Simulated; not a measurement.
Se+, 33 electrons, occupied as [Ar] 3d10 4s2 4p3.

Method: non-relativistic Kohn-Sham, Wu-Cohen GGA, spin-polarised, spherical densities, point nucleus; open shells are filled with parallel spins first; computed with a radial shooting solver on a logarithmic mesh with Libxc functionals.

Energy parts (eV):
| part | energy |
|---|---|
| total | -65316.469 |
| kinetic | 65277.762 |
| electron-nucleus | -155903.239 |
| Hartree | 27649.402 |
| exchange-correlation | -2340.394 |

Orbitals (lengths in bohr, moments of r in powers of bohr; <r^-3> diverges for s and p1/2; r(max) is where P^2 peaks; r(90%) holds 90 % of the orbital's charge):
| orbital | occ. | eigenvalue (eV) | r(max) | <r^4> | <r^-3> | r(90%) |
|---|---|---|---|---|---|---|
| 1s up | 1 | -12308.96 | 0.02972 | 0.00001869 | - | 0.0801 |
| 1s down | 1 | -12308.79 | 0.02972 | 0.00001869 | - | 0.0801 |
| 2s up | 1 | -1571.681 | 0.1682 | 0.003823 | - | 0.309 |
| 2s down | 1 | -1571.593 | 0.1682 | 0.003822 | - | 0.309 |
| 2p up | 3 | -1412.888 | 0.1333 | 0.002660 | 1150 | 0.282 |
| 2p down | 3 | -1412.735 | 0.1333 | 0.002660 | 1149 | 0.282 |
| 3s up | 1 | -216.2150 | 0.5118 | 0.2488 | - | 0.873 |
| 3s down | 1 | -215.9745 | 0.5119 | 0.2476 | - | 0.872 |
| 3p up | 3 | -161.6035 | 0.5043 | 0.2944 | 161.6 | 0.910 |
| 3p down | 3 | -161.3290 | 0.5044 | 0.2918 | 161.7 | 0.909 |
| 3d up | 5 | -64.8508 | 0.4516 | 0.5529 | 19.95 | 1.05 |
| 3d down | 5 | -64.4769 | 0.4514 | 0.5287 | 20.07 | 1.04 |
| 4s up | 1 | -27.2600 | 1.526 | 20.13 | - | 2.62 |
| 4s down | 1 | -24.5165 | 1.507 | 20.40 | - | 2.62 |
| 4p up | 3 | -16.4183 | 1.758 | 43.08 | 12.56 | 3.17 |
| 4p down | 0 | -13.6330 | 1.746 | 49.05 | 12.55 | 3.27 |

The highest occupied level is 4p up at -16.418 eV. The electron density at the nucleus is 2.707e+04 e/bohr^3. Virial ratio -V/T = 2.00059.

The run behind this took 0.22 s (wall time) on one thread (processor not recorded).
